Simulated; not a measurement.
Basis sets compared for [W(SMe)(CO)5]- (C₆H₃O₅SW⁻). Charge -1, multiplicity 1. Geometry r2SCAN-D4/def2-SVP. The program on 4 threads of Arm Neoverse V2 on a shared host; times are rough, and most runs start from earlier orbitals.

Cartesian coordinates in Å:
```
W -0.225 0.618 -0.552
S 0.711 0.168 1.855
C 0.800 -1.650 1.985
H -0.190 -2.124 1.873
H 1.192 -1.914 2.982
H 1.473 -2.090 1.228
C -0.935 0.974 -2.379
O -1.353 1.170 -3.456
C 1.195 2.097 -0.731
O 1.998 2.927 -0.828
C -1.599 -0.874 -0.224
O -2.373 -1.714 -0.020
C -1.505 1.981 0.310
O -2.222 2.743 0.807
C 1.127 -0.766 -1.241
O 1.904 -1.546 -1.608
```

In the def2 sets W takes a core potential; there is no spin–orbit coupling.

```json
{"level": "PBE-D4/def2-SVPD", "functions": "321", "energy (Eh)": "-1070.8060", "HOMO (eV)": "-0.72", "LUMO (eV)": "1.05", "wall time": "11 s"}
{"level": "PBE0-D4/def2-SVPD", "functions": "321", "energy (Eh)": "-1070.7344", "HOMO (eV)": "-1.66", "LUMO (eV)": "1.81", "wall time": "18 s"}
```

Problem. Estimate the rows for PBE-D4/def2-TZVPD, PBE0-D4/def2-TZVPD.

Solution. 
| level | functions | energy (Eh) | HOMO (eV) | LUMO (eV) | wall time |
| --- | --- | --- | --- | --- | --- |
| PBE-D4/def2-TZVPD | 538 | -1071.6231 | -0.69 | 1.13 | 20 s |
| PBE0-D4/def2-TZVPD | 538 | -1071.5556 | -1.62 | 1.90 | 43 s |
